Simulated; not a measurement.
Values are calculated unless marked as measured or tabulated.
All-electron atom: the nobelium ion No+ in [Rn] 5f14 7s1. Code: a radial shooting solver on a logarithmic mesh with Libxc functionals. Model: non-relativistic Kohn-Sham, PBE, spin-polarised, spherical densities, point nucleus; open shells are filled with parallel spins first (spin-orbit coupling, left out, can overturn this in heavy ions); relativity is left out, which matters for an element this heavy.

Normalised radial functions P(r) = r R(r), r in bohr:

r,6s down,6p up
0.001521,0.0493,0.0022
0.001799,0.0566,0.0030
0.002112,0.0643,0.0040
0.002478,0.0724,0.0055
0.002908,0.0810,0.0074
0.003413,0.0898,0.0099
0.004037,0.0988,0.0134
0.004737,0.1066,0.0178
0.005559,0.1131,0.0234
0.006524,0.1172,0.0307
0.007717,0.1179,0.0403
0.009056,0.1136,0.0516
0.01063,0.1032,0.0653
0.01247,0.0851,0.0813
0.01464,0.0585,0.0993
0.01731,0.0209,0.1193
0.02032,-0.0231,0.1379
0.02384,-0.0723,0.1534
0.02798,-0.1216,0.1622
0.03283,-0.1632,0.1600
0.03884,-0.1880,0.1407
0.04558,-0.1825,0.1020
0.05349,-0.1407,0.0425
0.06277,-0.0609,-0.0341
0.07366,0.0472,-0.1170
0.08714,0.1658,-0.1910
0.1023,0.2473,-0.2249
0.12,0.2601,-0.2014
0.1408,0.1809,-0.1115
0.1653,0.0175,0.0315
0.1955,-0.1901,0.1940
0.2294,-0.3373,0.2986
0.2692,-0.3530,0.2974
0.3159,-0.2019,0.1678
0.3707,0.0743,-0.0584
0.4386,0.3737,-0.3079
0.5146,0.5238,-0.4489
0.6039,0.4489,-0.4186
0.7087,0.1550,-0.2080
0.8317,-0.2577,0.1207
0.9839,-0.6671,0.4841
1.155,-0.9184,0.7521
1.355,-0.9881,0.8893
1.59,-0.8958,0.8876
1.881,-0.6918,0.7683
2.207,-0.4700,0.5934
2.59,-0.2782,0.4091
3.04,-0.1427,0.2510
3.567,-0.0626,0.1362
4.22,-0.0216,0.0618
4.952,-0.0063,0.0245
5.811,-0.0014,0.0080
6.819,-0.0002,0.0021
8.002,0.0000,0.0004
9.466,0.0000,0.0001
11.11,0.0000,0.0000
13.04,0.0000,0.0000

6s down: eigenvalue -46.351 eV, 5 radial nodes at r = 0.0187, 0.0689, 0.168, 0.356, 0.755 bohr, <r> = 1.48 bohr, 90 % of the charge inside 2.12 bohr. 6p up: eigenvalue -29.549 eV, 4 radial nodes at r = 0.0587, 0.160, 0.357, 0.787 bohr, <r> = 1.69 bohr, 90 % of the charge inside 2.46 bohr.

Timing: the run behind this took 0.31 s of wall time on one thread (processor not recorded).
